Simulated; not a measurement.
`[CH3][GaH][GeH2][F]` + `[SiH3]S` → `[CH3][GaH][SiH2]S` + `[F][GeH3]`  (formal exchange of groups at a Ga–Ge bond)

Isolated molecules relaxed with PBE0-D4/def2-TZVP; ΔE leaves out vibrations. CCSD(T)/CBS is the MP2 limit (def2-TZVPP, def2-QZVPP) plus CCSD(T) − MP2 in def2-TZVPP, frozen cores. For Ga, Ge outer-core shells are correlated without core-valence functions, which leaves a few kJ/mol of doubt a bond. Scalar relativity is left out up to krypton. One conformer a species, not always the lowest. Close contacts that the SMILES don't draw, and that count in the energies: S···Ga 2.84 Å in `[CH3][GaH][SiH2]S`.

`[CH3][GaH][GeH2][F]`:

```xyz
10

C    -0.876   -0.494   -1.628
Ga   -0.611    0.706   -0.098
Ge    1.095    0.181    1.593
F     1.874   -1.315    1.088
H    -1.880   -0.927   -1.579
H    -0.145   -1.302   -1.644
H    -0.814    0.069   -2.563
H    -1.471    2.012    0.090
H     2.256    1.191    1.726
H     0.572   -0.122    3.016
```

`[SiH3]S`:

Cartesian coordinates in Å:
```
Si 0.082 -0.220 0.473
S 0.505 1.015 -1.220
H -1.172 0.193 1.152
H 1.237 -0.027 1.381
H -0.029 -1.651 0.091
H -0.622 0.691 -1.877
```

`[CH3][GaH][SiH2]S`:

```xyz
11

C    -0.005    2.054    0.178
Ga    0.296    0.213    0.802
Si    0.699   -1.501   -0.776
S    -1.510   -1.520   -0.549
H    -0.888    2.484    0.655
H    -0.128    2.096   -0.904
H     0.857    2.671    0.447
H     0.083   -0.265    2.284
H     1.215   -2.876   -0.538
H     0.872   -1.166   -2.215
H    -1.490   -2.189    0.616
```

`[F][GeH3]`:

Cartesian coordinates in Å:
```
F -1.213 -0.581 0.957
Ge 0.067 0.032 -0.053
H -0.580 1.059 -0.990
H 1.093 0.667 0.894
H 0.634 -1.176 -0.808
```

| species | HF/def2-QZVPP energy (Eh) |
| --- | --- |
| `[CH3][GaH][GeH2][F]` | -4139.60073 |
| `[SiH3]S` | -688.85910 |
| `[CH3][GaH][SiH2]S` | -2651.76964 |
| `[F][GeH3]` | -2176.67285 |

(1) Work out ΔE.

Largest T1 diagnostic among the species: 0.013.

Results:

(1) ΔE = (-2651.76964) + (-2176.67285) − (-4139.60073) − (-688.85910) = 0.01734 Eh = +10.9 kcal/mol. CCSD(T)/CBS gives +5.0 kcal/mol.

In def2-TZVPP, CCSD(T) changes the Hartree–Fock value by −5.9 kcal/mol (the triples alone add −1.3 kcal/mol) and MP2 changes it by −6.1 kcal/mol. The D4 term adds −1.7 kcal/mol with B3LYP and −0.9 kcal/mol with PBE0; it sums over pairs of atoms, weighted by their polarisabilities, and B3LYP, whose exchange is more repulsive, gets the larger term.

B3LYP here is the variant with VWN-RPA as its local correlation; programs differ in this.

Wall times of runs on species here (5 to 11 atoms): PBE0-D4/def2-TZVPP single point (4 runs), 1.6 to 3.3 s each on 2 to 4 threads; MP2/def2-QZVPP single point (4 runs), 5.5 to 21 s each on 2 to 4 threads; PBE0-D4/def2-TZVP relaxation (4 runs), 7.5 to 48 s each on 2 to 4 threads; PBE0-D4/def2-TZVP vibrational analysis (2 runs), 28 to 36 s each on 2 threads; CCSD(T)/def2-TZVPP single point (4 runs), 8 s to 3.1 min each on 2 to 4 threads. The processor was Arm Neoverse V2 (where recorded). Some hosts were shared, so the times are rough. The program was a development build.
